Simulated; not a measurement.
**Two structures, one formula**

The two ends of one reaction step of CH9FSi2, singlet (PBE0-D4/def2-TZVP).

A:

Si1  (-0.536, -0.995, 0.236)
Si2  (-0.711, 1.147, 1.172)
H3  (-1.884, -1.618, 0.370)
H4  (0.413, -1.783, 1.070)
C5  (0.006, -0.948, -1.555)
H6  (1.951, 1.219, 0.413)
F7  (2.595, 0.824, -0.127)
H8  (-1.578, 2.042, 0.359)
H9  (-1.229, 1.103, 2.565)
H10  (0.621, 1.836, 1.258)
H11  (0.046, -1.960, -1.964)
H12  (-0.692, -0.364, -2.158)
H13  (0.999, -0.502, -1.638)
(Å)

B:

Si1  (0.692, -1.567, -0.004)
Si2  (-0.743, 2.013, 1.255)
H3  (-0.231, -1.114, 1.070)
H4  (0.777, -3.049, 0.011)
C5  (0.168, -0.931, -1.663)
H6  (0.636, 1.759, 0.763)
F7  (2.150, -1.002, 0.352)
H8  (-1.719, 1.427, 0.300)
H9  (-0.921, 1.392, 2.591)
H10  (-0.971, 3.478, 1.350)
H11  (-0.831, -1.303, -1.907)
H12  (0.136, 0.160, -1.673)
H13  (0.855, -1.264, -2.444)
(Å)

Computed with an electronic-structure code (basis: def2-TZVPP); correlated methods freeze the cores. B3LYP uses VWN-RPA correlation.

(1) Which structure is lower at CCSD(T), and by how much? (An estimate is asked for; the value comes from the calculation.)

No T1 diagnostic of these runs exceeds 0.012.

Results:

(1) By the calculation: B, by 31.43 kcal/mol (electronic energy, against the other). By their contacts, A is a complex of CH₈Si₂ ([CH3][SiH2][SiH3]) + HF and B is a complex of CH₅FSi ([CH3][SiH2][F]) + SiH₄.

All methods give the same order:

| method | E(B) − E(A) (kcal/mol) |
| --- | --- |
| SPW92 | -23.94 |
| PBE-D4 | -24.88 |
| BLYP-D4 | -30.27 |
| r2SCAN-D4 | -30.33 |
| B97M-V | -31.25 |
| PBE0-D4 | -26.78 |
| B3LYP-D4 | -31.52 |
| r2SCAN0-D4 | -30.78 |
| BHLYP-D4 | -34.14 |
| CAM-B3LYP-D4 | -33.44 |
| wB97X-V | -31.55 |
| wB97M-V | -32.51 |
| B2PLYP | -32.98 |
| PBE-QIDH | -30.01 |
| RPA on PBE | -32.54 |
| HF | -40.06 |
| MP2 | -32.56 |
| CCSD | -32.64 |
| CCSD(T) | -31.43 |

Labels in which every atom is bracketed show which atoms are joined, not bond orders.

For scale, one of the runs: CCSD(T)/def2-TZVPP, 272 basis functions, launched by `dft run in.yaml --threads 8 --pin off --events-out ev --progress --plain --max-ram 19148MiB`. The run took 97 s on 8 CPU threads of an Arm Neoverse V1 (shared host), with 6.9 GiB of host memory at its peak.
